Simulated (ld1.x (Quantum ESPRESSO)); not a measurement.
# Building the TM potential for niobium (Nb) (PBE, scalar-relativistic).

niobium (Nb), norm-conserving Troullier–Martins (Kleinman–Bylander form), made with ld1.x (Quantum ESPRESSO) 7.5 (PBE, scalar-relativistic). Core [Ar] 3d10, reference 4s2 4p6 4d3 5s0 5p0 (charge +2). Waves: 4s (bound): rc 1.15 bohr; 4p (bound): rc 1.45 bohr; 4d (bound): rc 1.50 bohr. Local part: the d channel. Core correction: none.

Q: Does the generator finish with these settings?

A: Yes, a potential is produced.

Q: Estimate the cutoffs (Ry, on a coarse ladder) from which the occupation-weighted sum of valence levels, in a spherical-Bessel basis at the reference potential, stays within 10 and 1 mRy of its value at 400 Ry.

A: 90 Ry and 160 Ry.

Q: What does a ghost test show?

A: No extra level below or beside the all-electron valence levels (s, p, d, f tested).

Q: Which valence shell sets the plane-wave cutoff?

A: 4s: its level needs 140 Ry to come within 1 mRy, against 70 Ry for 4p.

Q: Tests: 4s2 4p6 4d4 5s1 5p0; 4s2 4p6 4d4 5s0 5p0; 4s2 4p6 4d2 5s0 5p0; 4s2 4p6 4d5 5s0 5p0; 4s2 4p6 4d3 5s2 5p0; 4s2 4p6 4d4.5 5s0.5 5p0; 4s2 4p6 4d4 5s0.5 5p0. Which has the largest error in its energy relative to the reference configuration, and how large is it?

A: 4s2 4p6 4d3 5s2 5p0, with -71 meV (all-electron minus pseudo) on -21.19 eV.

Timing: the run behind this took 1.9 s of wall time on one thread (processor not recorded).
